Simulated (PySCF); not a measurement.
# NQR parameters of SMILES [SiH2](N(C)C)[SeH], C$_{2}$H$_{9}$NSeSi

Atom-mapped SMILES (the numbers label the heavy atoms): `[CH3:1][N:2]([CH3:3])[SiH2:4][SeH:5]`; H(Xn) means a hydrogen on atom n.

Calculated values (PySCF 2.14 with density-fitted X2C routines): field gradients with picture change, PBE/pcSseg-1 (x2c-TZVPall-2c with s functions decontracted on Se), spin–orbit X2C-1e with SNSO screening, gas phase, finite nuclei, GFN2-xTB geometry. The geometry comes from tight binding; its bonds to heavy atoms can be off by up to a tenth of an ångström.

Quadrupole moments (barn): 14N 0.02044.

Problem. Give Vzz, the asymmetry η and eQq/h.

Solution. 
```csv
nucleus,atoms,Vzz (au),η,eQq/h (MHz)
14N,N2,-1.145,0.31,-5.50
```

Problem. What do the heavy atoms' gradients become without picture change?

Solution. 
| atoms | with picture change | without |
| --- | --- | --- |
| Se5 | -4.762 | -4.909 |

Vzz in au. Without picture change the untransformed operator acts on decoupled orbitals, whose amplitude near the nucleus is too large.

Timing: the PySCF run behind this (14 atoms in its input) took 45 s of wall time on one thread of Arm Neoverse V1, with a peak memory of 1.1 GiB. The host was shared, so the time is rough.
